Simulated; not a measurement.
Species: Cu III. Configuration: [Ar] 3d9 (the NIST ground configuration).

Calculated with a radial shooting solver on a logarithmic mesh with Libxc functionals: scalar-relativistic Kohn-Sham, r2SCAN, spin-polarised, spherical densities, finite nucleus; open shells are filled with parallel spins first; meta-GGA in the generalised Kohn-Sham scheme; Fermi nuclear charge, rms radius 3.8823 fm.

Energy parts (eV):
total: -45008.591
kinetic: 45680.710
electron-nucleus: -107704.727
Hartree: 18842.738
exchange-correlation: -1827.312

Orbitals (lengths in bohr, moments of r in powers of bohr; r(90%) holds 90 % of the orbital's charge):
orbital  occ.  eigenvalue (eV)     <r^2>   <1/r>  r(90%)
1s up       1        -8904.211  0.003658   29.15  0.0931
1s down     1        -8904.215  0.003658   29.15  0.0931
2s up       1        -1098.944   0.06511   6.344   0.364
2s down     1        -1098.163   0.06505   6.347   0.363
2p up       3        -950.1356   0.05228   6.209   0.337
2p down     3        -949.5466   0.05221   6.212   0.337
3s up       1        -144.9154    0.5807   2.002    1.06
3s down     1        -143.4116    0.5823   1.998    1.06
3p up       3        -100.6879    0.6534   1.849    1.15
3p down     3         -99.1977    0.6564   1.844    1.15
3d up       5         -30.4003     1.081   1.467    1.57
3d down     4         -29.0132     1.118   1.453    1.60
4s up       0         -21.6477     5.884  0.5729    3.37
4s down     0         -21.3099     6.007  0.5654    3.40
4p up       0         -14.5118     8.875  0.4604    4.17
4p down     0         -14.3247     9.067  0.4541    4.21

The highest occupied level is 3d down at -29.013 eV. Summed over all electrons, <r^2> = 15.42 bohr^2, which gives a Langevin (diamagnetic) susceptibility term of -12.2 x 10^-6 cm^3/mol. The density falls to 0.001 e/bohr^3 at r = 2.90 bohr. For comparison, the ionisation energy in NIST's Atomic Spectra Database is 36.84 eV (measured). In exact Kohn-Sham theory the highest level is minus the ionisation energy, but local and semilocal functionals leave it too shallow, through self-interaction and a potential that decays too fast; potentials with the right tail come closer. Spin moment in Bohr magnetons: 1. The electron density at the nucleus is 2.238e+04 e/bohr^3 (large components only).

The calculation behind this took 0.23 s of wall time on one thread (processor not recorded).
